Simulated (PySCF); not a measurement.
Identify the unknown among the candidates.

All candidates are C5H10GeSi.

| technique | computed result |
| --- | --- |
| Valence photoelectron | vertical ionisation energy: 9.55 eV [ΔSCF B3LYP/def2-SVPD] |
| Polarisability | 117.1 au [B3LYP/def2-SVPD] |
| UV, first state | lowest singlet excitation: 5.89 eV (211 nm, f = 0.006) [TDDFT B3LYP/def2-SVPD] |
| Dipole | 1.04 D [B3LYP/def2-SVPD] |
| 1H NMR | chemical shifts (computed TMS as zero) by class: 6.39 (1 H), 6.25 (1 H), 6.01 (1 H), 4.43 (1 H), 4.02 (3 H), 2.32 (1 H), -0.05 (1 H), -0.15 (1 H) ppm [GIAO CAM-B3LYP/pcSseg-1] |
| UV, strongest line | among the 10 lowest singlet transitions: S10 at 7.19 eV (172 nm, f = 0.247) [TDDFT B3LYP/def2-SVPD] |
| NMR, other nuclei | isotropic shieldings of nuclei other than C and H, by class: 389 (1 Si), 1542 (1 Ge) ppm [GIAO CAM-B3LYP/pcSseg-1] |
| Rotational structure | rotational constants A, B, C: 1.945, 0.772, 0.587 GHz [PBE0-D3(BJ)/def2-SVP] |
| Triplet | lowest triplet excitation (Tamm–Dancoff): 4.28 eV [TDA B3LYP/def2-SVPD] |
| 13C NMR | chemical shifts (computed TMS as zero) by class: 146.9 (1 C), 145.3 (1 C), 106.0 (1 C), 89.2 (1 C), -13.0 (1 C) ppm [GIAO CAM-B3LYP/pcSseg-1] |

Electronic properties: PySCF, gas phase, density fitting. Levels stand in brackets. One conformer (not necessarily the lowest) at the PBE0-D3(BJ)/def2-SVP geometry, without solvent, vibrations or thermal averaging. The calculation is non-relativistic and has no spin–orbit coupling, an omission that weighs most on germanium. NMR values are class means; diastereotopic atoms form classes of their own.

Question: Which candidate is it?
A. `C#C[Si@@H](C=C)[CH2][GeH3]`
B. `C=[C](C)[GeH2][C]#C[SiH3]`
C. `C=C[SiH2]C#[C][GeH2][CH3]`
D. `C#C/C=[CH]\[GeH2][CH2][SiH3]`

Answer: A. It is `C#C[Si@@H](C=C)[CH2][GeH3]`. Numbering: `[CH:1]#[C:2][Si@@H:3]([CH:4]=[CH2:5])[CH2:6][GeH3:7]`. 5 carbons fall into 5 classes; from least to most shielded: alkene CH carbon [C4] (146.9 ppm), terminal =CH2 carbon [C5] (145.3 ppm), terminal alkyne carbon [C1] (106.0 ppm), alkyne carbon [C2] (89.2 ppm), sp3 carbon bound to silicon [C6] (-13.0 ppm). Hydrogen classes from least to most shielded: 1 H on an alkene CH carbon, C4 (6.39 ppm), 1 H on a terminal =CH2 carbon, C5 (6.25 ppm), 1 H on a terminal =CH2 carbon, C5 (6.01 ppm), 1 H on an SiH silicon, Si3 (4.43 ppm), 3 H on a germanium bonded to C and 3 H, Ge7 (4.02 ppm), 1 H on a terminal alkyne carbon, C1 (2.32 ppm), 1 H on an sp3 carbon bound to silicon, C6 (-0.05 ppm), 1 H on an sp3 carbon bound to silicon, C6 (-0.15 ppm). The other shieldings belong to: 389 ppm, SiH silicon [Si3]; 1542 ppm, germanium bonded to C and 3 H [Ge7]. The first electron is taken from the HOMO, whose largest Löwdin shares are 0.22 on the alkene CH carbon, 0.20 on the terminal =CH2 carbon, 0.19 on the terminal alkyne carbon and 0.19 on the alkyne carbon. The optimised geometry has point group C1 and is an asymmetric top. NMR values of atoms bound to Ge lack the spin–orbit term that these neighbours bring.

The others, at the same levels:
- `C#C/C=[CH]\[GeH2][CH2][SiH3]` fails: its computed 13C shifts are 156.0 (1 C), 138.3 (1 C), 94.3 (1 C), 84.5 (1 C), -13.8 (1 C) ppm, 1H shifts are 6.70 (1 H), 6.42 (1 H), 4.40 (2 H), 3.86 (3 H), 3.34 (1 H), 0.17 (2 H) ppm and lowest singlet excitation is 5.01 eV (248 nm, f = 0.002) (against 5.89 eV).
- `C=C[SiH2]C#[C][GeH2][CH3]` fails: its computed 13C shifts are 149.3 (1 C), 139.6 (1 C), 122.7 (1 C), 113.4 (1 C), -4.7 (1 C) ppm, 1H shifts are 6.57 (1 H), 6.40 (1 H), 6.09 (1 H), 4.45 (2 H), 4.35 (2 H), 0.44 (3 H) ppm and lowest singlet excitation is 5.58 eV (222 nm, f = 0.000) (against 5.89 eV).
- `C=[C](C)[GeH2][C]#C[SiH3]` fails: its computed 13C shifts are 154.6 (1 C), 137.4 (1 C), 121.1 (1 C), 111.9 (1 C), 24.9 (1 C) ppm, 1H shifts are 5.88 (1 H), 5.57 (1 H), 4.47 (2 H), 4.05 (3 H), 2.07 (3 H) ppm and lowest singlet excitation is 5.54 eV (224 nm, f = 0.000) (against 5.89 eV).

Each candidate is one conformer, not necessarily the lowest. The conformers computed, where there is a choice (atom-mapped SMILES and torsion angles):
- `[CH:1]#[C:2][Si@@H:3]([CH:4]=[CH2:5])[CH2:6][GeH3:7]`: C2–Si3–C4–C5 126°, C2–Si3–C6–Ge7 56°
- `[CH:1]#[C:2]/[CH:3]=[CH:4]\[GeH2:5][CH2:6][SiH3:7]`: C3–C4–Ge5–C6 63°, C4–Ge5–C6–Si7 55°
- `[CH2:1]=[CH:2][SiH2:3][C:4]#[C:5][GeH2:6][CH3:7]`: C1–C2–Si3–C4 -1°
- `[CH2:1]=[C:2]([CH3:3])[GeH2:4][C:5]#[C:6][SiH3:7]`: C1–C2–Ge4–C5 125°

Wall times with 17 atoms in the input: CAM-B3LYP/pcSseg-1 NMR shielding (4 runs), 41 to 82 s each; PBE0-D3(BJ)/def2-SVP geometry optimisation, 4.4 min; TDDFT B3LYP/def2-SVPD (4 runs), 4.5 to 11 min each. They ran on one thread of Arm Neoverse N1 or Arm Neoverse V1. Each time covers all that its run computed. The hosts were shared with other jobs, which can slow a run.
